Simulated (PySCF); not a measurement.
# What binds to fluorosilane, and how strongly

Gas-phase complexes of fluorosilane, each in one structure from a short search with a few starts, optimised by PBE0-D3(BJ)/def2-SVPD or PBE0-D3(BJ)/def2-TZVPD; other ways of binding may lie lower. Energies in kcal/mol, PBE0-D3(BJ)/def2-TZVPD, counterpoise-corrected (PySCF): interaction is complex less parts frozen as they stand in it, binding adds what it costs to deform them. Contacts are written partner···fluorosilane; electrostatic, Pauli and orbital are terms of the uncorrected same energy, whose rest is dispersion or correlation.

2 other partners are left out, for which the search missed the form known or expected to bind best.

No frequency run checks that these structures are minima. 2 further partners within 0.25 kcal/mol of a listed one are not ranked.

(1) Order these partners of fluorosilane by binding energy, strongest first: bromide, methylamine, arsine, hydrogen sulfide, cyanide.

Results:

(1) cyanide (-28.8), bromide (-17.3), methylamine (-10.8), hydrogen sulfide (-2.3), arsine (-1.0).
```json
{"partner": "cyanide", "contact": "N···Si", "distance (Å)": "1.98", "binding": "-28.8", "interaction": "-46.3", "electrostatic": "-93.8", "Pauli": "116.0", "orbital": "-67.9"}
{"partner": "bromide", "contact": "Br···Si", "distance (Å)": "2.74", "binding": "-17.3", "interaction": "-25.7", "electrostatic": "-41.6", "Pauli": "48.7", "orbital": "-31.9"}
{"partner": "methylamine", "contact": "N···Si", "distance (Å)": "2.27", "binding": "-10.8", "interaction": "-17.1", "electrostatic": "-45.1", "Pauli": "58.6", "orbital": "-28.9"}
{"partner": "hydrogen sulfide", "contact": "S···Si", "distance (Å)": "3.76", "binding": "-2.3", "interaction": "-2.3", "electrostatic": "-3.1", "Pauli": "2.9", "orbital": "-1.0"}
{"partner": "arsine", "contact": "As···F", "distance (Å)": "3.27", "binding": "-1.0", "interaction": "-1.0", "electrostatic": "-1.0", "Pauli": "0.9", "orbital": "-0.4"}
```

Run times: 7 timed runs behind this (inputs of 6 to 12 atoms) took 6.8 to 42 s of wall time each (median 20 s), on one thread of various AMD EPYC, Arm Neoverse and Intel Xeon processors. The hosts were shared with other jobs, which can slow a run.
